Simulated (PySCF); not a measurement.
Geometries of 3 isomers of CH6N2Si2, from PySCF 2.14.0, PBE0-D3(BJ)/def2-SVP geometry optimisation, gas phase. One conformer each, no zero-point energy, no frequencies.

Task: Which is lowest in electronic energy at this level?
A.
```xyz
11
angstrom
N     -1.540    2.553    0.201
C     -1.608    1.398    0.104
Si    -1.518   -0.459   -0.044
Si     0.751   -0.913    0.366
N      1.573    0.376   -0.441
H     -1.958   -0.795   -1.429
H     -2.479   -1.023    0.948
H      1.147   -2.215   -0.250
H      0.937   -1.045    1.850
H      2.578    0.346   -0.574
H      1.253    1.329   -0.301
```
B.
```xyz
11
angstrom
N      3.091   -1.483   -0.104
C      2.288   -0.729    0.261
Si     0.972    0.487    0.802
N     -0.255    0.665   -0.394
Si    -1.713   -0.284   -0.596
H      1.691    1.769    1.028
H      0.390   -0.069    2.050
H     -0.028    1.296   -1.159
H     -1.629   -1.213   -1.763
H     -2.892    0.610   -0.799
H     -1.877   -1.074    0.658
```
C.
```xyz
11
angstrom
N     -0.729    3.002   -0.649
C     -0.586    1.851   -0.597
Si    -0.374   -0.011   -0.458
N     -1.533   -0.757    0.573
Si     1.796   -0.375    0.376
H     -0.576   -0.503   -1.849
H     -1.429   -0.690    1.580
H     -2.513   -0.763    0.309
H      1.711   -1.294    1.553
H      2.645   -1.009   -0.677
H      2.414    0.917    0.800
```

Result: B. That is `[SiH2](N[SiH3])C#N`, 9.9 kcal/mol below the next.

```
            SMILES               atoms numbered as above      E (Eh)  relative (kcal/mol)  relative (kJ/mol)  dipole (D)
  N#C[SiH2]N[SiH3]     [N:1]#[C:2][SiH2:3][NH:4][SiH3:5]  -729.51828                  0.0                0.0        3.67
N#C[Si@H](N)[SiH3]  [N:1]#[C:2][Si@H:3]([NH2:4])[SiH3:5]  -729.50251                  9.9               41.4        3.59
  N#C[SiH2][SiH2]N    [N:1]#[C:2][SiH2:3][SiH2:4][NH2:5]  -729.50054                 11.1               46.6        3.08
```

As drawn, the highest has an Si–Si bond, which the lowest lacks.

Time and hardware: 3 timed runs behind this (PBE0-D3(BJ)/def2-SVP geometry optimisation; inputs of 11 atoms) took 20 to 67 s of wall time each, on one thread of Arm Neoverse V1 or Intel Xeon 6975P-C (where recorded). Some hosts were shared, so the times are rough.
